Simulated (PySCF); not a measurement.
Zero-point energy (kcal/mol) of eight silicon and germanium compounds: PBE-D3(BJ) beside PBE0-D3(BJ), computed with PySCF for isolated molecules in the bases named; differences from unrounded values. The eight are the first of their class met in an unordered collection, after screening for sound electronic states; none was chosen by its value. Each level has its own optimised geometry.

```csv
molecule,basis,PBE0-D3(BJ)
"C2H5FN2Si, SMILES N[Si@@H]1C=N[C@@H]1F",def2-SVP,47.21
"C4H9FSi, SMILES CC/C=C(\F)[SiH3]",def2-SVP,73.13
"C₃H₇NSi, SMILES C(=C=CN)[SiH3]",def2-SVP,55.97
"C2H7ClOSi, SMILES C[C@@H](O)[SiH2]Cl",def2-SVP,55.94
"2,5-dihydro-1H-silol-1-amine (C4H9NSi), SMILES N[SiH]1CC=CC1",def2-SVP,76.97
"dichloro(silyl)silane (Cl2H4Si2), SMILES [SiH3][SiH](Cl)Cl",def2-SVP,23.41
"Ge(H)(Br)(Me)2 (C2H7BrGe), SMILES [CH3][GeH]([CH3])[Br]",def2-SVP,51.61
"Ge(H)2(vinyl)(OH) (C2H6GeO), SMILES C=[CH][GeH2][OH]",def2-SVP,44.97
```

### Question
Estimate the PBE-D3(BJ) values and say how PBE-D3(BJ) differs from PBE0-D3(BJ) over the set. (Estimate from the structure and the level; the computed values follow.)

### Answer

```tsv
molecule	PBE-D3(BJ)	difference
C2H5FN2Si, SMILES N[Si@@H]1C=N[C@@H]1F	45.37	-1.84
C4H9FSi, SMILES CC/C=C(\F)[SiH3]	70.69	-2.44
C₃H₇NSi, SMILES C(=C=CN)[SiH3]	54.00	-1.97
C2H7ClOSi, SMILES C[C@@H](O)[SiH2]Cl	53.97	-1.96
2,5-dihydro-1H-silol-1-amine (C4H9NSi), SMILES N[SiH]1CC=CC1	74.42	-2.55
dichloro(silyl)silane (Cl2H4Si2), SMILES [SiH3][SiH](Cl)Cl	22.61	-0.79
Ge(H)(Br)(Me)2 (C2H7BrGe), SMILES [CH3][GeH]([CH3])[Br]	49.95	-1.66
Ge(H)2(vinyl)(OH) (C2H6GeO), SMILES C=[CH][GeH2][OH]	43.37	-1.61
```
PBE-D3(BJ) lies below PBE0-D3(BJ) in 8 and above it in 0 of the eight; the mean signed difference is -1.85 and the largest -2.55 kcal/mol.
